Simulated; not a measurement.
Program: an electronic-structure code.

input.yaml

```yaml
crystal:
  periodic: [false, false, false]
  atoms:
    - { symbol: "N", position_ang: [-0.074124, -0.841727, 1.292594] }
    - { symbol: C, position_ang: [0.815753, -0.313222, 0.340414] }
    - { symbol: O, position_ang: [2.095291, -0.191085, 0.81659] }
    - { symbol: F, position_ang: [0.81818, -1.159308, -0.73086] }
    - { symbol: Se, position_ang: [0.189887, 1.474785, -0.267183] }
    - { symbol: C, position_ang: [-1.413545, 0.815547, -1.139294] }
    - { symbol: F, position_ang: [-1.206322, 0.43007, -2.422939] }
    - { symbol: H, position_ang: [0.229321, -1.775239, 1.571264] }
    - { symbol: H, position_ang: [-0.125971, -0.240885, 2.110224] }
    - { symbol: H, position_ang: [2.657257, 0.14712, 0.105801] }
    - { symbol: H, position_ang: [-2.148969, 1.635012, -1.110228] }
    - { symbol: H, position_ang: [-1.759857, -0.036268, -0.532581] }
basis:
  gaussian: { orbitals: def2-SVP }
hamiltonian:
  xc: pbe0
  dispersion: d4
neb:
  order_check: false
  images: 7
  f_tol: 0.05
  max_iterations: 8
  initial_path: linear
  final_atoms:
    - { symbol: "N", position_ang: [0.68226012, -0.67356401, 1.97107978] }
    - { symbol: C, position_ang: [0.43316155, -0.399922, 0.62434239] }
    - { symbol: O, position_ang: [1.60726813, -0.25057356, -0.02781202] }
    - { symbol: F, position_ang: [-0.29735467, -1.41515685, -0.00035174] }
    - { symbol: Se, position_ang: [-0.72009045, 1.22633862, 0.51695904] }
    - { symbol: C, position_ang: [-1.10769365, 0.957522, -1.35784036] }
    - { symbol: F, position_ang: [0.05459305, 0.99050078, -2.1052316] }
    - { symbol: H, position_ang: [1.48540316, -1.29154143, 2.06755881] }
    - { symbol: H, position_ang: [-0.13305556, -1.061254, 2.43424295] }
    - { symbol: H, position_ang: [1.42338532, 0.1234216, -0.90271067] }
    - { symbol: H, position_ang: [-1.77618056, 1.76561167, -1.6897836] }
    - { symbol: H, position_ang: [4.42520455, 5.97341717, 4.50334901] }
```

Command:

```bash
$ dft run input.yaml --threads 2 --pin off --max-ram 3072MiB --backend cpu --events-out ev --progress --plain --runs-dir out
```

What happens when this is run, and what is wrong with the input?

One atom of the last end point was typed 6 Å (or 6 cell lengths) along each axis away from where it belongs. The program accepted the input, but its numbers aren't properties of this system. The run was cut off at its time limit.

```
NEB end point (image 0): max|allowed force component| = 8.702e-3 eV/Å (the criterion of neb.relax_end_points is 1.000e-2)
WARN: NEB end point (image 8): max|allowed force component| = 2.025e0 eV/Å (the criterion of neb.relax_end_points is 1.000e-2). That is over neb.f_tol: it is no minimum, so the barrier can be far off. Relax it first
NEB iter   1: max|band force component| = 2.553e0 eV/Å  barrier→ = 7.6808 eV  barrier← = 0.6310 eV  Δτ_max = 0.2000 Å  (441 SCF iters)
NEB iter   2: max|band force component| = 1.955e0 eV/Å  barrier→ = 7.0498 eV  barrier← = 0.0000 eV  Δτ_max = 0.2000 Å  (267 SCF iters)
NEB iter   3: max|band force component| = 1.837e0 eV/Å  barrier→ = 7.0498 eV  barrier← = 0.0000 eV  Δτ_max = 0.2000 Å  (239 SCF iters)
NEB iter   4: max|band force component| = 3.627e0 eV/Å  barrier→ = 7.0498 eV  barrier← = 0.0000 eV  Δτ_max = 0.1003 Å  (242 SCF iters)
Error: SIGTERM received: run cancelled behind 342 evaluations of the mean field
```

Run time: the PBE0-D4/def2-SVP path search behind this (12 atoms in its input) was stopped at its time limit after 91 s of wall time on 2 threads of AMD EPYC 9R45 (Zen 5), with a peak memory of 0.51 GiB. The host was shared, and the program was a development build.
